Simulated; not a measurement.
Several settings on one geometry of `CCCCCCCCCCCC` (that of the charge 0 singlet, PBE-D4/def2-SVP). The program on 4 threads of Arm Neoverse V1 on a shared host; times are rough.

```xyz
38

C    -4.870   -0.673    1.340
C    -4.988   -0.528   -0.179
C    -4.433    0.793   -0.737
C    -2.948    1.065   -0.452
C    -1.989    0.012   -1.022
C    -0.500    0.361   -0.891
C     0.016    0.429    0.552
C     1.506    0.776    0.683
C     2.469   -0.279    0.127
C     3.945    0.067    0.341
C     4.916   -0.981   -0.213
C     6.387   -0.631    0.011
H    -5.350   -1.607    1.696
H    -3.813   -0.701    1.675
H    -5.359    0.174    1.866
H    -6.056   -0.610   -0.474
H    -4.481   -1.386   -0.673
H    -5.034    1.635   -0.328
H    -4.597    0.811   -1.837
H    -2.793    1.164    0.645
H    -2.682    2.058   -0.877
H    -2.172   -0.970   -0.530
H    -2.230   -0.143   -2.097
H    -0.306    1.338   -1.392
H     0.090   -0.390   -1.459
H    -0.180   -0.546    1.054
H    -0.573    1.182    1.118
H     1.743    0.942    1.757
H     1.701    1.751    0.181
H     2.287   -0.427   -0.960
H     2.248   -1.262    0.603
H     4.137    0.207    1.429
H     4.164    1.054   -0.128
H     4.724   -1.116   -1.301
H     4.691   -1.967    0.253
H     7.064   -1.407   -0.400
H     6.617   -0.526    1.092
H     6.651    0.333   -0.474
```

Totals from different functionals, basis sets or treatments of relativity can't be compared as stabilities.

The 6-31G sets use Cartesian d functions. Correlated methods freeze 12 core orbitals.

**Question.** Give the basis size and estimate the energy, ⟨S²⟩ and time of these runs.

```tsv
run	method	charge	state	further keys
1	RKS r2SCAN0-D3(BJ)/def2-mTZVPP	0	singlet	fitting: {mean_field: def2-universal-jkfit}; final_grid: {core_spheres: 5, valence_spheres: 4, degree: 11}; scf: {lower_state_search: off}
2	RKS PBE0-D3(BJ)-ATM/def2-mTZVP	0	singlet	–
3	RKS ωB97X-V/6-31G*	0	singlet	accuracy: high; forces asked
4	UKS B2PLYP/6-31G*	0	singlet	scf: {lower_state_search: light}
```

**Answer.** 
```csv
run,functions,energy (Eh),⟨S²⟩,wall time
1,358,-472.7709,–,7.5 s
2,306,-472.5043,–,10 s
3,232,-472.8297,–,3.1 min
4,232,-472.3094,0.00,21 s
```
